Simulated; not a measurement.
Values are calculated unless marked as measured or tabulated.
Species: Ts. Configuration: [Rn] 5f14 6d10 7s2 7p5 (a chosen configuration; the ground configuration is not known).

Code: a radial shooting solver on a logarithmic mesh with Libxc functionals. Model: scalar-relativistic Kohn-Sham, BLYP, spin-polarised, spherical densities, finite nucleus; open shells are filled with parallel spins first (spin-orbit coupling, left out, can overturn this in heavy ions); Fermi nuclear charge, rms radius 6.13 fm (estimated from 0.836 A^(1/3) + 0.57 fm).

Energy parts (Ry):
part                        energy
total                 -105780.9499
kinetic                146200.7203
electron-nucleus      -287421.5787
Hartree                 36930.3533
exchange-correlation    -1490.4449

Orbitals (lengths in bohr, moments of r in powers of bohr; r(max) is where P^2 peaks):
| orbital | occ. | eigenvalue (Ry) | r(max) |
|---|---|---|---|
| 1s up | 1 | -15970.59 | 0.004617 |
| 1s down | 1 | -15970.59 | 0.004617 |
| 2s up | 1 | -3327.826 | 0.03127 |
| 2s down | 1 | -3327.826 | 0.03127 |
| 2p up | 3 | -2412.583 | 0.02996 |
| 2p down | 3 | -2412.583 | 0.02996 |
| 3s up | 1 | -902.4474 | 0.09150 |
| 3s down | 1 | -902.4469 | 0.09150 |
| 3p up | 3 | -659.8811 | 0.1018 |
| 3p down | 3 | -659.8807 | 0.1018 |
| 3d up | 5 | -526.4225 | 0.08482 |
| 3d down | 5 | -526.4220 | 0.08482 |
| 4s up | 1 | -264.4536 | 0.2033 |
| 4s down | 1 | -264.4529 | 0.2033 |
| 4p up | 3 | -186.1498 | 0.2319 |
| 4p down | 3 | -186.1492 | 0.2319 |
| 4d up | 5 | -135.5007 | 0.2351 |
| 4d down | 5 | -135.5000 | 0.2351 |
| 4f up | 7 | -90.28888 | 0.1973 |
| 4f down | 7 | -90.28822 | 0.1973 |
| 5s up | 1 | -72.38864 | 0.4030 |
| 5s down | 1 | -72.38741 | 0.4030 |
| 5p up | 3 | -46.00368 | 0.4683 |
| 5p down | 3 | -46.00256 | 0.4683 |
| 5d up | 5 | -27.21563 | 0.5136 |
| 5d down | 5 | -27.21426 | 0.5136 |
| 6s up | 1 | -15.13454 | 0.7830 |
| 6s down | 1 | -15.13148 | 0.7830 |
| 5f up | 7 | -10.27875 | 0.5554 |
| 5f down | 7 | -10.27691 | 0.5554 |
| 6p up | 3 | -7.56110 | 0.9537 |
| 6p down | 3 | -7.55828 | 0.9538 |
| 6d up | 5 | -2.27860 | 1.180 |
| 6d down | 5 | -2.27068 | 1.179 |
| 7s up | 1 | -1.80469 | 1.676 |
| 7s down | 1 | -1.78121 | 1.672 |
| 7p up | 3 | -0.45658 | 2.372 |
| 7p down | 2 | -0.42453 | 2.370 |

The highest occupied level is 7p down at -5.776 eV. Summed over all electrons, <r^2> = 98.05 bohr^2, which gives a Langevin (diamagnetic) susceptibility term of -77.7 x 10^-6 cm^3/mol. The density falls to 0.001 e/bohr^3 at r = 4.87 bohr. Spin moment in Bohr magnetons: 1. The electron density at the nucleus is 6.52e+07 e/bohr^3 (large components only). The spin density at the nucleus is -54.70 e/bohr^3 (1s -2.45, 2s 1.19, 3s 0.78, 4s 0.22, 5s 0.57, 6s -0.10, 7s -54.91).

Cost: the calculation behind this took 0.41 s of wall time on one thread (processor not recorded).
